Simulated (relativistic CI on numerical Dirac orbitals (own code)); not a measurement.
# Inner-shell lines of Th61+

Computed by Dirac-Coulomb-Breit CI, separate exchange-only KLI orbitals for each configuration, QED by a radiative potential, valence Slater integrals scaled by 0.85 (own radial code, finite nucleus).

Configuration list (outside the closed core 1s2 2s2 3s2 3p6 3d10): 2p6.4s, 2p5.4s2, 2p5.4s.4d, 2p5.4s.5s, 2p5.4p.4d, 2p6.4p, 2p5.4s.4p. Levels of other configurations are missing.

The table holds the strongest lines. The upper levels have an inner-shell vacancy. Auger decay, open to those above the ionisation limit, is not computed, and radiative decays to configurations outside the model are missing too. Absolute energies can be off by a few tenths of a per cent, and at this charge the scaling can make term splittings too narrow, so close lines can change order. LS names give the leading component, which can be well under half, for lower levels too. Brackets number the levels in order of energy.

```csv
λ (Å),Upper,Lower,A (s⁻¹),gA (s⁻¹)
0.757008,2p5.4p.4d 2D_5/2 [61],2p6.4p 2P°_3/2 [3],1.52e+14,9.12e+14
0.756761,2p5.4p.4d 2P_3/2 [63],2p6.4p 2P°_3/2 [3],1.84e+14,7.35e+14
0.756569,2p5.4s.4d 2P°_3/2 [26],2p6.4s 2S_1/2 [1],1.96e+14,7.84e+14
0.75644,2p5.4p.4d 2P_1/2 [44],2p6.4p 2P°_1/2 [2],1.53e+15,3.06e+15
0.75643,2p5.4p.4d 2D_5/2 [65],2p6.4p 2P°_3/2 [3],1.13e+15,6.75e+15
0.756342,2p5.4p.4d 2D_3/2 [45],2p6.4p 2P°_1/2 [2],1.50e+15,5.98e+15
0.756292,2p5.4s.4d 2P°_3/2 [29],2p6.4s 2S_1/2 [1],1.36e+15,5.46e+15
0.756083,2p5.4s.4d 2P°_1/2 [30],2p6.4s 2S_1/2 [1],1.48e+15,2.97e+15
0.755999,2p5.4p.4d 2P_3/2 [68],2p6.4p 2P°_3/2 [3],5.05e+14,2.02e+15
0.755969,2p5.4p.4d 2D_5/2 [69],2p6.4p 2P°_3/2 [3],2.47e+14,1.48e+15
0.75591,2p5.4p.4d 2P_3/2 [70],2p6.4p 2P°_3/2 [3],7.73e+14,3.09e+15
0.75582,2p5.4p.4d 2S_1/2 [71],2p6.4p 2P°_3/2 [3],1.17e+15,2.35e+15
0.628346,2p5.4p.4d 2D_3/2 [94],2p6.4p 2P°_1/2 [2],1.03e+15,4.11e+15
0.628178,2p5.4p.4d 4D_3/2 [102],2p6.4p 2P°_3/2 [3],2.22e+14,8.90e+14
0.628119,2p5.4s.4d 4D°_1/2 [87],2p6.4s 2S_1/2 [1],1.08e+15,2.16e+15
0.627999,2p5.4p.4d 4D_3/2 [105],2p6.4p 2P°_3/2 [3],8.26e+14,3.30e+15
0.627983,2p5.4s.4d 2P°_3/2 [88],2p6.4s 2S_1/2 [1],1.06e+15,4.23e+15
0.627922,2p5.4p.4d 4P_1/2 [106],2p6.4p 2P°_3/2 [3],1.04e+15,2.08e+15
0.627912,2p5.4p.4d 2D_5/2 [107],2p6.4p 2P°_3/2 [3],9.94e+14,5.97e+15
0.627895,2p5.4p.4d 2P_1/2 [95],2p6.4p 2P°_1/2 [2],1.05e+15,2.10e+15
```

Run time: the run behind this took 0.67 s (wall time) on one thread (processor not recorded).
